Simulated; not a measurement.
Reaction (formal hydrolysis of the Sn–C bond): `C=[CH][SnH2][F]` + H₂O → `[OH][SnH2][F]` + `C=C`

Computed with an electronic-structure code on PBE0-D4/def2-TZVP structures; ΔE is electronic, products minus reactants. CCSD(T)/CBS adds triple-zeta CCSD(T) − MP2 to the extrapolated MP2 energy (def2 sets, frozen cores). This one scheme is used for every species. DFT in def2-TZVPP. B3LYP here is the variant with VWN-RPA as its local correlation; programs differ in this. def2 core potentials past Kr. For Sn outer-core shells are correlated without core-valence functions, which leaves a few kJ/mol of doubt a bond. Each species was taken in one conformer, which may not be the lowest.

```
         level  ΔE (kJ/mol)  difference from CCSD(T)/CBS
   LDA (SPW92)        -36.3                          1.1
        PBE-D4        -39.1                         -1.7
        B97M-V        -50.2                        -12.8
      B3LYP-D4        -43.3                         -5.9
    r2SCANh-D4        -43.1                         -5.7
    r2SCAN0-D4        -40.5                         -3.1
           PBE        -42.4                         -5.0
          BLYP        -52.4                        -15.0
        r2SCAN        -46.0                         -8.6
       r2SCAN0        -41.7                         -4.3
         BHLYP        -48.1                        -10.7
   HF/def2-SVP        -43.8                         -6.4
 CCSD/def2-SVP        -42.9                         -5.5
 HF/def2-QZVPP        -52.2                        -14.8
 MP2/CBS(def2)        -35.3                          2.1
CCSD/CBS(def2)        -38.5                         -1.1
   CCSD(T)/CBS        -37.4                            0
```

Largest T1 diagnostic among the species: 0.014.

Leaving LDA and LC-ωPBE aside and taking each functional with its dispersion term where it has one, the values, not all of them listed here, spread over 14.4 kJ/mol, from B97M-V to HSE06-D4. LDA lies +6.1 kJ/mol from PBE without D4. The D4 term adds +5.5 kJ/mol with B3LYP and +3.1 kJ/mol with PBE0; it sums over pairs of atoms, weighted by their polarisabilities, and B3LYP, whose exchange is more repulsive, gets the larger term. From BLYP to BHLYP (50 % exact exchange), in def2-TZVPP and without D4, ΔE moves by +4.3 kJ/mol.

CCSD(T)/CBS has its own doubt, a few kJ/mol and more with outer-core shells, so smaller differences from it don't rank the levels.

Wall-clock times of runs on species here (3 to 9 atoms): PBE0-D4/def2-TZVPP single point (4 runs), 0.2 to 1.6 s each; PBE-D4/def2-TZVPP single point (4 runs), 0.25 to 1.4 s each; r2SCANh-D4/def2-TZVPP single point (4 runs), 0.4 to 2.2 s each; B97M-V/def2-TZVPP single point (4 runs), 0.55 to 4.1 s each; MP2/def2-QZVPP single point (2 runs), 4.3 to 8 s each; PBE0-D4/def2-TZVP vibrational analysis (4 runs), 0.8 to 45 s each. They ran on 2 to 4 threads of AMD EPYC 7R13 or AMD EPYC 9R45 (where recorded). Some hosts were shared with other jobs. The program was a development build.
